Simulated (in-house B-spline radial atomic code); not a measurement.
Ionisation energies along the 82-electron series, configuration 1s2 2s2 2p6 3s2 3p6 3d10 4s2 4p6 4d10 4f14 5s2 5p6 5d10 5f5/2(2) 6s2, as differences of self-consistent energies. Dirac energy differences include first-order Breit, QED and recoil terms. NIST's values go from ground level to ground level; the uncertainty of those that are theory runs from under 0.1 % in few-electron ions to several per cent in heavy many-electron ones. Computed with a B-spline radial code for spherical atoms: Dirac-Hartree-Fock, jj configuration that fills j = l - 1/2 first, finite nuclei.

For ions that NIST doesn't list, the configuration is carried over from the isoelectronic series.

A number in brackets counts the electrons of a j subshell.

```csv
ion,configuration after,ionisation energy (eV),IE/(q+1)² (eV),Breit and QED recoil part (eV)
Rg29+,[Xe] 4f14 5d10 5f5/2(1) 6s2,798.2,0.88692,0.0031291
Cn30+,[Xe] 4f14 5d10 5f5/2(1) 6s2,?,?,?
Fl32+,[Xe] 4f14 5d10 5f5/2(1) 6s2,941.6,0.86468,-0.050031
Mc33+,[Xe] 4f14 5d10 5f5/2(1) 6s2,991.7,0.85787,-0.070643
Lv34+,[Xe] 4f14 5d10 5f5/2(1) 6s2,1042.9,0.85135,-0.092827
Ts35+,[Xe] 4f14 5d10 5f5/2(1) 6s2,?,?,?
Og36+,[Xe] 4f14 5d10 5f5/2(1) 6s2,1148.7,0.83907,-0.14205
```

Problem. Fill in the row of Cn30+.

Solution. ionisation energy (eV): 844.9; IE/(q+1)² (eV): 0.87918; Breit and QED recoil part (eV): -0.01319.

Problem. Fill in the row of Ts35+.

Solution. ionisation energy (eV): 1095.2; IE/(q+1)² (eV): 0.84509; Breit and QED recoil part (eV): -0.1166.

Run times: 14 timed runs behind this took 0.84 to 1.6 s of wall time each (median 1.3 s), on one thread (processor not recorded).
